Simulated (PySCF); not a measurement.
Heavy-atom effects in Rh(C5H4SH)(CO)2 ([O+]#[C-]->[Rh+]1234(<-[C-]#[O+])<-[cH]5[cH]->1[cH]->2[c-]->3(S)[cH]->45, C7H5O2RhS)

Cartesian coordinates in Å; atom numbers follow the order of the lines, from 1:
```xyz
16

Rh    0.1638    0.2190   -0.8787
C    -0.7767   -0.6010    1.0601
S    -2.1732   -1.6575    1.2230
C    -0.8901    0.8445    1.0151
C     0.4103    1.3963    1.0631
C     1.3274    0.3009    1.0054
C     0.5937   -0.9320    1.0882
H    -1.6421   -2.7127    0.5701
H    -1.8297    1.3951    1.0151
H     0.6650    2.4538    1.0777
H     2.4136    0.3850    1.0202
H     1.0149   -1.9333    1.1459
C     1.4812    0.2188   -2.1737
O     2.3041    0.2171   -2.9713
C    -1.1408    0.1916   -2.1946
O    -1.9556    0.1805   -2.9991
```

Calculated values (PySCF integrals, density fitting): GIAO shieldings, PBE0/pcSseg-1 (x2c-TZVPall-2c with s functions decontracted on Rh, pcSseg-1 with s functions decontracted on S), no solvent, finite nuclei, PBE0-D3(BJ)/def2-SVP geometry.

Equivalent atoms are averaged.

Isotropic shieldings, SFX2C-1e:
```tsv
atoms	σ (ppm)
Rh1	627
S3	549.7
O14/O16	-75.5
C2	76.6
C4/C7	90.5
C5/C6	95.5
C13/C15	-33.9
H8	27.67
H9/H12	25.73
H10/H11	26.09
```

**Question.** What does spin–orbit coupling add to each value?

**Answer.** 
| atoms | place against the nearest atom past Zn | spin change | σ, full (ppm) |
| --- | --- | --- | --- |
| Rh1 | itself | +598 | 1225 |
| S3 | 2 bonds away | +25.4 | 575.1 |
| O14/O16 | 2 bonds away | +2.7 | -72.7 |
| C2 | bonded | +3.2 | 79.8 |
| C4/C7 | bonded | +0.7 | 91.1 |
| C5/C6 | bonded | +0.7 | 96.2 |
| C13/C15 | bonded | +16.2 | -17.7 |
| H8 | 3 bonds away | +0.51 | 28.18 |
| H9/H12 | 2 bonds away | -0.12 | 25.61 |
| H10/H11 | 2 bonds away | -0.12 | 25.97 |

Spin change: spin–orbit X2C less spin-free X2C; at a heavy nucleus it also holds the spin-dependent field terms, which shield all compounds of the element alike (a few ppm at F already). Among H and C the largest spin change is at C13/C15 (bonded): shielded by 16.2 ppm, so its chemical shift falls against a spin-free estimate.

**Question.** How much does spin–orbit coupling lower the total energy, and what happens to the HOMO–LUMO gap?

**Answer.** With screened-nuclear spin–orbit coupling the energy falls by 11.3 eV, nearly all of it in the cores of the heavy atoms; the gap goes from 4.68 to 4.67 eV.

Of two timed runs behind this (inputs of 16 atoms), the shorter needed 3.3 min of wall time and the longer 12 min, on one thread of Arm Neoverse V1. The hosts were shared with other jobs.
